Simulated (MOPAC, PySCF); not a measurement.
[Ta(=O)(CH3)3], neutral singlet in the gas phase. 

Z-matrix (Å, degrees):
```
Ta
O 1 1.7344
C 1 2.1723 2 106.26
H 3 1.1060 1 113.78 2 39.99
H 3 1.1108 4 107.24 1 120.70
H 3 1.1109 4 108.33 5 115.83
C 1 2.1726 2 105.97 3 -119.90
H 7 1.1066 1 113.08 2 46.54
H 7 1.1101 8 107.15 1 120.86
H 7 1.1107 8 108.27 9 115.96
C 1 2.1728 2 105.96 7 -119.82
H 11 1.1070 1 112.72 2 49.44
H 11 1.1098 12 107.09 1 121.01
H 11 1.1107 12 108.21 13 115.97
```
Charge 0, multiplicity 1.

All levels are single points at this geometry (TPSS-D3(BJ)/def2-SVP); Pople sets use spherical d functions. Orbital energies aren't observables, and empty levels follow the basis.

```
level                                   HOMO (eV)  LUMO (eV)  gap (eV)  dipole (D)  vertical IE, Delta-SCF (eV)
--------------------------------------  ---------  ---------  --------  ----------  ---------------------------
B3LYP-D3(BJ)/def2-TZVP in PySCF             -7.88      -1.63      6.26        3.25                            –
PBE-D3(BJ)/def2-TZVP in PySCF               -6.75      -2.23      4.51        3.02                            –
TPSSh-D3(BJ)/def2-TZVP in PySCF             -7.38      -1.79      5.59        3.17                            –
B3LYP/LANL2DZ in PySCF                      -7.95      -1.70      6.25        3.53                            –
BP86/6-31G* (LANL2DZ on Ta) in PySCF        -6.75      -2.31      4.44        3.00                            –
M06-2X/6-31G* (LANL2DZ on Ta) in PySCF      -9.35      -0.62      8.73        3.35                            –
PBE/6-31G* (LANL2DZ on Ta) in PySCF         -6.65      -2.18      4.47        3.00                            –
HF/6-31G* (LANL2DZ on Ta) in PySCF         -11.47       1.90     13.37        3.88                         9.77
PM6 in MOPAC                                -8.23       1.93     10.17        2.55                            –
```
